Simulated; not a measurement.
C₁₄H₂₀, a nanocrystal cut from cubic diamond. Charge 0, multiplicity 3. Geometry PBE-D4/def2-SVP, that of the neutral singlet; atoms count from 1.

```xyz
34

C    -0.6778   -1.5663    1.5688
C     1.2692    1.9443   -0.1983
C    -0.7172    0.8896    0.9346
C     1.3217   -0.4922    0.4359
C    -0.1213   -2.1713   -0.8023
C    -0.1598    0.2836   -1.4399
C    -2.1573   -0.7914   -0.3045
C     2.1574    0.7914    0.3043
C     0.1600   -0.2837    1.4399
C    -1.2692   -1.9443    0.1984
C     0.1212    2.1713    0.8023
C     0.6777    1.5663   -1.5687
C    -1.3216    0.4922   -0.4359
C     0.7173   -0.8897   -0.9345
H    -1.4931   -1.4132    2.3089
H    -0.0448   -2.3948    1.9545
H     1.8744    2.8714   -0.2929
H    -1.5458    1.0575    1.6586
H     1.9671   -1.3232    0.7994
H     0.5224   -3.0117   -0.4625
H    -0.5300   -2.4605   -1.7949
H    -0.5856    0.0135   -2.4323
H    -3.0017   -0.6232    0.3989
H    -2.6053   -1.0537   -1.2875
H     2.6058    1.0538    1.2872
H     3.0015    0.6233   -0.3993
H     0.5857   -0.0136    2.4324
H    -1.8744   -2.8713    0.2929
H     0.5298    2.4607    1.7949
H    -0.5226    3.0115    0.4625
H     0.0445    2.3947   -1.9542
H     1.4930    1.4135   -2.3089
H    -1.9668    1.3232   -0.7994
H     1.5459   -1.0577   -1.6585
```

Single mean-field runs in def2-TZVP are fitted with def2-universal-jkfit. At PBE0-D4/def2-TZVP a singlet of charge 0 lies 7.09 eV below the triplet at the same geometry.

(1) Estimate the Mulliken populations of the heavy atoms from the PBE0/def2-TZVP orbitals of the program.

(2) Where does the spin sit?

(3) And the Mayer bond orders between heavy atoms (over 0.3)?

## Answers

(1) 
```json
{"atom": "C1", "charge (e)": "-0.09", "spin (α − β)": "-0.08"}
{"atom": "C2", "charge (e)": "0.03", "spin (α − β)": "0.00"}
{"atom": "C3", "charge (e)": "0.04", "spin (α − β)": "-0.03"}
{"atom": "C4", "charge (e)": "0.04", "spin (α − β)": "-0.03"}
{"atom": "C5", "charge (e)": "-0.09", "spin (α − β)": "-0.08"}
{"atom": "C6", "charge (e)": "0.04", "spin (α − β)": "-0.03"}
{"atom": "C7", "charge (e)": "-0.09", "spin (α − β)": "-0.08"}
{"atom": "C8", "charge (e)": "-0.09", "spin (α − β)": "-0.08"}
{"atom": "C9", "charge (e)": "0.04", "spin (α − β)": "-0.03"}
{"atom": "C10", "charge (e)": "0.03", "spin (α − β)": "0.00"}
{"atom": "C11", "charge (e)": "-0.09", "spin (α − β)": "-0.08"}
{"atom": "C12", "charge (e)": "-0.09", "spin (α − β)": "-0.08"}
{"atom": "C13", "charge (e)": "0.04", "spin (α − β)": "-0.03"}
{"atom": "C14", "charge (e)": "0.04", "spin (α − β)": "-0.03"}
```
Mulliken values depend strongly on the basis.

(2) Summed by element: C -0.67, H 2.67, of 2 unpaired in all. Largest on single atoms: H28 0.20, H17 0.20, H22 0.17.

(3) C1–C9 0.95 (1.54 Å); C1–C10 1.06 (1.54 Å); C2–C8 1.06 (1.54 Å); C2–C11 1.06 (1.54 Å); C2–C12 1.06 (1.54 Å); C3–C9 1.05 (1.55 Å); C3–C11 0.95 (1.54 Å); C3–C13 1.05 (1.55 Å); C4–C8 0.95 (1.54 Å); C4–C9 1.05 (1.55 Å); C4–C14 1.05 (1.55 Å); C5–C10 1.06 (1.54 Å); C5–C14 0.95 (1.54 Å); C6–C12 0.95 (1.54 Å); C6–C13 1.05 (1.55 Å); C6–C14 1.05 (1.55 Å); C7–C10 1.06 (1.54 Å); C7–C13 0.95 (1.54 Å).
